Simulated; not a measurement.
Species: Tc2+. Configuration: [Kr] 4d5. Method: scalar-relativistic Kohn-Sham, exchange-only B88, spin-polarised, spherical densities, finite nucleus; open shells are filled with parallel spins first (spin-orbit coupling, left out, can overturn this in heavy ions); Fermi nuclear charge, rms radius 4.4112 fm; computed with a radial shooting solver on a logarithmic mesh with Libxc functionals.

Radial electron density D(r) = 4 pi r^2 rho(r):

```
   r/bohr * D(r) (the largest magnitude, 67.5, reaches the edge; | marks zero)
 0.003954 |       *
  0.00453 |         *
  0.00519 |           *
 0.005946 |             *
 0.006812 |                *
 0.007743 |                   *
 0.008871 |                       *
  0.01016 |                          *
  0.01164 |                              *
  0.01334 |                                  *
  0.01528 |                                     *
  0.01751 |                                        *
  0.02006 |                                          *
  0.02298 |                                           *
  0.02612 |                                           *
  0.02993 |                                          *
  0.03429 |                                        *
  0.03928 |                                      *
    0.045 |                                     *
  0.05156 |                                     *
  0.05907 |                                       *
  0.06768 |                                          *
  0.07754 |                                               *
  0.08812 |                                                   *
    0.101 |                                                      *
   0.1157 |                                                      *
   0.1325 |                                                  *
   0.1518 |                                            *
   0.1739 |                                      *
   0.1993 |                                  *
   0.2283 |                                  *
   0.2616 |                                     *
   0.2973 |                                         *
   0.3406 |                                         *
   0.3902 |                                      *
   0.4471 |                               *
   0.5122 |                      *
   0.5868 |               *
   0.6723 |          *
   0.7703 |         *
   0.8825 |         *
    1.003 |         *
    1.149 |         *
    1.317 |       *
    1.508 |     *
    1.728 |   *
     1.98 | *
    2.268 |*
    2.599 |*
    2.977 *
    3.384 *
    3.877 *
    4.441 *
    5.089 *
     5.83 *
```

D(r) has 4 maxima, at r = 0.0241, 0.107, 0.330, 0.971 bohr, and minima at 0.0484, 0.212, 0.795 bohr, inside which lie 2.03, 11.10, 29.21 electrons.

Timing: the run behind this took 0.19 s of wall time on one thread (processor not recorded).
